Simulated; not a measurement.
The numbers below are computed, except where a source is named.
Species: the uranium ion U2+. Configuration: [Rn] 5f4.

Level of theory: non-relativistic Kohn-Sham, BLYP, spin-polarised, spherical densities, point nucleus; open shells are filled with parallel spins first (spin-orbit coupling, left out, can overturn this in heavy ions); relativity is left out, which matters for an element this heavy (a radial shooting solver on a logarithmic mesh with Libxc functionals).

Energy parts (hartree):
| part | energy |
|---|---|
| total | -25669.0648 |
| kinetic | 25664.7324 |
| electron-nucleus | -60866.6363 |
| Hartree | 9969.0032 |
| exchange-correlation | -436.1641 |

Orbitals (lengths in bohr, moments of r in powers of bohr; <r^-3> diverges for s and p1/2; r(90%) holds 90 % of the orbital's charge):
1s down: occ. 1; eigenvalue (hartree) -3692.082; <r> 0.01644; r(90%) 0.0292; <r^4> 3.278e-07
1s up: occ. 1; eigenvalue (hartree) -3692.082; <r> 0.01644; r(90%) 0.0292; <r^4> 3.278e-07
2s up: occ. 1; eigenvalue (hartree) -640.3516; <r> 0.06879; r(90%) 0.105; <r^4> 0.00005131
2s down: occ. 1; eigenvalue (hartree) -640.3506; <r> 0.06879; r(90%) 0.105; <r^4> 0.00005130
2p up: occ. 3; eigenvalue (hartree) -619.5444; <r> 0.05801; r(90%) 0.0935; <r^-3> 28140; <r^4> 0.00003180
2p down: occ. 3; eigenvalue (hartree) -619.5439; <r> 0.05801; r(90%) 0.0935; <r^-3> 28140; <r^4> 0.00003180
3s up: occ. 1; eigenvalue (hartree) -161.4150; <r> 0.1713; r(90%) 0.249; <r^4> 0.001652
3s down: occ. 1; eigenvalue (hartree) -161.3971; <r> 0.1713; r(90%) 0.249; <r^4> 0.001652
3p up: occ. 3; eigenvalue (hartree) -151.2369; <r> 0.1624; r(90%) 0.241; <r^-3> 6366; <r^4> 0.001433
3p down: occ. 3; eigenvalue (hartree) -151.2205; <r> 0.1624; r(90%) 0.241; <r^-3> 6367; <r^4> 0.001433
3d up: occ. 5; eigenvalue (hartree) -132.2142; <r> 0.1408; r(90%) 0.217; <r^-3> 1158; <r^4> 0.0009150
3d down: occ. 5; eigenvalue (hartree) -132.2023; <r> 0.1408; r(90%) 0.217; <r^-3> 1158; <r^4> 0.0009149
4s up: occ. 1; eigenvalue (hartree) -40.79174; <r> 0.3658; r(90%) 0.520; <r^4> 0.03207
4s down: occ. 1; eigenvalue (hartree) -40.78496; <r> 0.3658; r(90%) 0.520; <r^4> 0.03205
4p up: occ. 3; eigenvalue (hartree) -36.09925; <r> 0.3652; r(90%) 0.525; <r^-3> 1640; <r^4> 0.03302
4p down: occ. 3; eigenvalue (hartree) -36.09200; <r> 0.3652; r(90%) 0.525; <r^-3> 1639; <r^4> 0.03300
4d up: occ. 5; eigenvalue (hartree) -27.35111; <r> 0.3616; r(90%) 0.533; <r^-3> 273.5; <r^4> 0.03444
4d down: occ. 5; eigenvalue (hartree) -27.34231; <r> 0.3615; r(90%) 0.533; <r^-3> 273.5; <r^4> 0.03441
4f up: occ. 7; eigenvalue (hartree) -15.23918; <r> 0.3488; r(90%) 0.538; <r^-3> 70.10; <r^4> 0.03563
4f down: occ. 7; eigenvalue (hartree) -15.22509; <r> 0.3487; r(90%) 0.538; <r^-3> 70.10; <r^4> 0.03554
5s up: occ. 1; eigenvalue (hartree) -9.09264; <r> 0.7580; r(90%) 1.07; <r^4> 0.5756
5s down: occ. 1; eigenvalue (hartree) -9.02609; <r> 0.7566; r(90%) 1.07; <r^4> 0.5714
5p up: occ. 3; eigenvalue (hartree) -7.28727; <r> 0.7914; r(90%) 1.12; <r^-3> 386.0; <r^4> 0.7028
5p down: occ. 3; eigenvalue (hartree) -7.21627; <r> 0.7897; r(90%) 1.12; <r^-3> 388.7; <r^4> 0.6974
5d up: occ. 5; eigenvalue (hartree) -4.14379; <r> 0.8841; r(90%) 1.28; <r^-3> 53.01; <r^4> 1.186
5d down: occ. 5; eigenvalue (hartree) -4.06403; <r> 0.8821; r(90%) 1.28; <r^-3> 53.46; <r^4> 1.180
6s up: occ. 1; eigenvalue (hartree) -1.67835; <r> 1.704; r(90%) 2.42; <r^4> 15.10
6s down: occ. 1; eigenvalue (hartree) -1.61635; <r> 1.722; r(90%) 2.45; <r^4> 15.87
6p up: occ. 3; eigenvalue (hartree) -1.18426; <r> 1.920; r(90%) 2.77; <r^-3> 60.10; <r^4> 25.49
6p down: occ. 3; eigenvalue (hartree) -1.13403; <r> 1.951; r(90%) 2.82; <r^-3> 57.12; <r^4> 27.35
5f up: occ. 4; eigenvalue (hartree) -0.68462; <r> 1.349; r(90%) 2.16; <r^-3> 6.302; <r^4> 10.38
5f down: occ. 0; eigenvalue (hartree) -0.60623; <r> 1.386; r(90%) 2.25; <r^-3> 6.137; <r^4> 12.54
6d up: occ. 0; eigenvalue (hartree) -0.50846; <r> 2.768; r(90%) 4.14; <r^-3> 4.400; <r^4> 124.2
6d down: occ. 0; eigenvalue (hartree) -0.48565; <r> 2.854; r(90%) 4.28; <r^-3> 3.964; <r^4> 140.8
7s up: occ. 0; eigenvalue (hartree) -0.45329; <r> 4.023; r(90%) 5.68; <r^4> 453.9
7s down: occ. 0; eigenvalue (hartree) -0.44451; <r> 4.081; r(90%) 5.76; <r^4> 480.6

The highest occupied level is 5f up at -18.630 eV. The electron density at the nucleus is 5.621e+05 e/bohr^3. Virial ratio -V/T = 2.00017. Spin moment in Bohr magnetons: 4. For comparison, the ionisation energy in NIST's Atomic Spectra Database is 19.8 eV (measured). In exact Kohn-Sham theory the highest level is minus the ionisation energy, but local and semilocal functionals leave it too shallow, through self-interaction and a potential that decays too fast; potentials with the right tail come closer. Summed over all electrons, <r^2> = 60.24 bohr^2, which gives a Langevin (diamagnetic) susceptibility term of -47.7 x 10^-6 cm^3/mol. The density falls to 0.001 e/bohr^3 at r = 3.84 bohr. The spin density at the nucleus is -0.366 e/bohr^3 (1s 0.003, 2s -0.168, 3s -0.492, 4s 0.210, 5s -2.671, 6s 2.752).

The run behind this took 0.4 s of wall time on one thread (processor not recorded).
